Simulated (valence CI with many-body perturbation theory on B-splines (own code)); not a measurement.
## Energy levels of Rf70+

Level of theory: relativistic CI+MBPT: six valence electrons over a frozen Dirac-Fock core [Ar] 3d10, a basis of 9 s, 9 p, 8 d, 6 f, 3 g, 1 h functions for each j, with the one-electron correlation potential Σ1, the two-electron term Σ2, the three-electron term Σ3, Breit, model QED; selected CI, second order for the rest, scaled by the run's own slope (own B-spline code, finite nucleus).

No measured spectrum was set against this ion. As an estimate, large intervals hold to a few tenths of a per cent, small ones and those within an open d or f shell to about a per cent. Among the levels kept, up to 680 cm⁻¹ of a level comes from second order outside the variational space, and about a tenth of that is noise between levels of different J, which matters for small intervals.

Levels 1 to 40 of 40, with energies above the lowest level, (4s^2 4p1/2^2 4p3/2^2) J=2. "Leading %" is the weight of the configuration and term that name the level; weights of strongly mixed levels are sums over their largest components and can fall short, so below about 35 % the name and the second component can differ from the true leading terms, or belong to a minority configuration. In the jj column 3d3/2^4 stands for four electrons in 3d with j = 3/2. Lifetimes count E1, E2, E3, M1 and M2 decay at the calculated energies, and are blank where another channel may lead or the interval is too uncertain; long ones can be off by a factor of two.

| No. | Configuration | Term | J | E (eV) | Leading % | g | Lifetime | Second component | Leading jj |
| --- | --- | --- | --- | --- | --- | --- | --- | --- | --- |
| 1 | 4s2 4p4 | 3P | 2 | 0.00 | 67 | 1.326 |  | 32 % 4s2 4p4 1D | 4s^2 4p1/2^2 4p3/2^2 (100 %) |
| 2 | 4s2 4p4 | 1S | 0 | 14.47 | 65 |  | 89.2 ms | 34 % 4s2 4p4 3P | 4s^2 4p1/2^2 4p3/2^2 (100 %) |
| 3 | 4s2 4p3 4d | 3D° | 2 | 266.34 | 33 | 1.046 | 23.2 ps | 19 % 4s2 4p3 4d 3F° | 4s^2 4p1/2^2 4p3/2 4d3/2 (100 %) |
| 4 | 4s2 4p3 4d | 3P° | 0 | 271.34 | 65 |  | 6.47 s | 24 % 4s2 4p3 4d 5D° | 4s^2 4p1/2^2 4p3/2 4d3/2 (100 %) |
| 5 | 4s2 4p3 4d | 3D° | 1 | 272.86 | 35 | 1.082 | 9.87 ps | 28 % 4s2 4p3 4d 3P° | 4s^2 4p1/2^2 4p3/2 4d3/2 (99 %) |
| 6 | 4s2 4p3 4d | 3F° | 3 | 273.18 | 27 | 1.070 | 76.3 ps | 22 % 4s2 4p3 4d 3G° | 4s^2 4p1/2^2 4p3/2 4d3/2 (99 %) |
| 7 | 4s2 4p3 4d | 3F° | 4 | 385.22 | 52 | 1.244 | 119 ns | 24 % 4s2 4p3 4d 5D° | 4s^2 4p1/2^2 4p3/2 4d5/2 (100 %) |
| 8 | 4s2 4p3 4d | 3D° | 2 | 393.09 | 34 | 1.218 | 1.12 ps | 22 % 4s2 4p3 4d 3P° | 4s^2 4p1/2^2 4p3/2 4d5/2 (99 %) |
| 9 | 4s2 4p3 4d | 3D° | 3 | 408.93 | 46 | 1.215 | 395 fs | 16 % 4s2 4p3 4d 1F° | 4s^2 4p1/2^2 4p3/2 4d5/2 (99 %) |
| 10 | 4s2 4p3 4d | 3D° | 1 | 415.55 | 32 | 1.066 | 627 fs | 29 % 4s2 4p3 4d 3P° | 4s^2 4p1/2^2 4p3/2 4d5/2 (99 %) |
| 11 | 4s2 4p2 4d2 | 3F | 2 | 538.04 | 41 | 0.772 | 8.23 ps | 21 % 4s2 4p2 4d2 5G | 4s^2 4p1/2^2 4d3/2^2 (99 %) |
| 12 | 4s2 4p2 4d2 | 3P | 0 | 553.50 | 59 |  | 6.51 ps | 25 % 4s2 4p2 4d2 5D | 4s^2 4p1/2^2 4d3/2^2 (99 %) |
| 13 | 4s2 4p4 | 3P | 1 | 605.91 | 99 | 1.490 | 401 ps |  | 4s^2 4p1/2 4p3/2^3 (99 %) |
| 14 | 4s2 4p4 | 1D | 2 | 612.14 | 66 | 1.148 | 526 ps | 32 % 4s2 4p4 3P | 4s^2 4p1/2 4p3/2^3 (98 %) |
| 15 | 4s2 4p2 4d2 | 3F | 3 | 661.97 | 31 | 1.067 | 1.06 ps | 18 % 4s2 4p2 4d2 5G | 4s^2 4p1/2^2 4d3/2 4d5/2 (91 %) |
| 16 | 4s2 4p2 4d2 | 1G | 4 | 665.16 | 20 | 1.035 | 2.38 ps | 17 % 4s2 4p2 4d2 3H | 4s^2 4p1/2^2 4d3/2 4d5/2 (78 %) |
| 17 | 4s2 4p2 4d2 | 3F | 2 | 668.86 | 20 | 1.137 | 804 fs | 15 % 4s2 4p2 4d2 3P | 4s^2 4p1/2^2 4d3/2 4d5/2 (93 %) |
| 18 | 4s2 4p2 4d2 | 3P | 1 | 673.51 | 38 | 1.499 | 661 fs | 30 % 4s2 4p2 4d2 5D | 4s^2 4p1/2^2 4d3/2 4d5/2 (99 %) |
| 19 | 4s2 4p3 4f | 3F | 3 | 689.33 | 30 | 0.982 | 612 fs | 18 % 4s2 4p3 4f 3G | 4s^2 4p1/2^2 4p3/2 4f5/2 (91 %) |
| 20 | 4s2 4p3 4f | 3F | 2 | 694.99 | 36 | 0.919 | 727 fs | 20 % 4s2 4p3 4f 3D | 4s^2 4p1/2^2 4p3/2 4f5/2 (93 %) |
| 21 | 4s2 4p3 4f | 3D | 1 | 697.38 | 59 | 0.482 | 849 fs | 24 % 4s2 4p3 4f 5F | 4s^2 4p1/2^2 4p3/2 4f5/2 (99 %) |
| 22 | 4s2 4p3 4f | 3G | 4 | 703.50 | 24 | 1.069 | 408 fs | 15 % 4s2 4p3 4f 3H | 4s^2 4p1/2^2 4p3/2 4f5/2 (73 %) |
| 23 | 4s2 4p3 4f | 3G | 5 | 730.32 | 52 | 1.193 | 1.44 ps | 24 % 4s2 4p3 4f 5F | 4s^2 4p1/2^2 4p3/2 4f7/2 (100 %) |
| 24 | 4s2 4p3 4f | 3F | 3 | 730.69 | 33 | 1.145 | 1.60 ps | 21 % 4s2 4p3 4f 3D | 4s^2 4p1/2^2 4p3/2 4f7/2 (99 %) |
| 25 | 4s2 4p3 4f | 3F | 4 | 732.32 | 43 | 1.150 | 1.57 ps | 17 % 4s2 4p3 4f 1G | 4s^2 4p1/2^2 4p3/2 4f7/2 (87 %) |
| 26 | 4s2 4p3 4f | 1D | 2 | 743.13 | 27 | 1.045 | 1.61 ps | 20 % 4s2 4p3 4f 3F | 4s^2 4p1/2^2 4p3/2 4f7/2 (96 %) |
| 27 | 4s2 4p2 4d2 | 3F | 4 | 799.41 | 31 | 1.175 | 319 fs | 12 % 4s2 4p2 4d2 5D | 4s^2 4p1/2^2 4d5/2^2 (94 %) |
| 28 | 4s 4p5 | 3P° | 2 | 800.26 | 94 | 1.481 | 159 fs |  | 4s 4p1/2^2 4p3/2^3 (94 %) |
| 29 | 4s2 4p2 4d2 | 3P | 2 | 802.84 | 21 | 1.186 | 341 fs | 16 % 4s2 4p2 4d2 3F | 4s^2 4p1/2^2 4d5/2^2 (97 %) |
| 30 | 4s2 4p2 4d2 | 3P | 0 | 816.39 | 62 |  | 343 fs | 21 % 4s2 4p2 4d2 1S | 4s^2 4p1/2^2 4d5/2^2 (99 %) |
| 31 | 4s 4p5 | 1P° | 1 | 820.30 | 55 | 1.173 | 84.6 fs | 31 % 4s 4p5 3P° | 4s 4p1/2^2 4p3/2^3 (86 %) |
| 32 | 4s2 4p3 4d | 3F° | 2 | 864.72 | 44 | 1.028 | 38.5 ps | 29 % 4s2 4p3 4d 5D° | 4s^2 4p1/2 4p3/2^2 4d3/2 (99 %) |
| 33 | 4s2 4p3 4d | 5D° | 1 | 865.14 | 43 | 1.018 | 909 fs | 42 % 4s2 4p3 4d 3D° | 4s^2 4p1/2 4p3/2^2 4d3/2 (97 %) |
| 34 | 4s2 4p3 4d | 5D° | 0 | 866.35 | 55 |  | 11.2 ps | 23 % 4s2 4p3 4d 3P° | 4s^2 4p1/2 4p3/2^2 4d3/2 (99 %) |
| 35 | 4s2 4p3 4d | 3G° | 3 | 871.02 | 36 | 1.059 | 3.74 ps | 27 % 4s2 4p3 4d 3F° | 4s^2 4p1/2 4p3/2^2 4d3/2 (98 %) |
| 36 | 4s2 4p3 4d | 3G° | 4 | 876.21 | 50 | 1.040 | 755 ps | 38 % 4s2 4p3 4d 1G° | 4s^2 4p1/2 4p3/2^2 4d3/2 (99 %) |
| 37 | 4s2 4p3 4d | 3F° | 2 | 886.27 | 69 | 0.792 | 993 fs | 19 % 4s2 4p3 4d 1D° | 4s^2 4p1/2 4p3/2^2 4d3/2 (99 %) |
| 38 | 4s2 4p3 4d | 3D° | 3 | 899.30 | 35 | 1.161 | 51.2 fs | 26 % 4s2 4p3 4d 1F° | 4s^2 4p1/2 4p3/2^2 4d3/2 (98 %) |
| 39 | 4s2 4p3 4d | 3D° | 2 | 902.30 | 33 | 1.241 | 41.9 fs | 28 % 4s2 4p3 4d 3P° | 4s^2 4p1/2 4p3/2^2 4d3/2 (95 %) |
| 40 | 4s2 4p3 4d | 3P° | 1 | 905.38 | 39 | 1.531 | 34.5 fs | 35 % 4s2 4p3 4d 3S° | 4s^2 4p1/2 4p3/2^2 4d3/2 (92 %) |

The ionisation energy to 4s2 4p3 2P°_3/2 of the next ion comes out as 5306.8 eV (NIST: 5300 ± 60 eV (theoretical)). All 40 levels together are meant to be complete up to 911.26 eV.

Timing: the run behind this took 9.8 min on one thread of Intel Xeon at 2.3 GHz. The host was shared with other jobs.
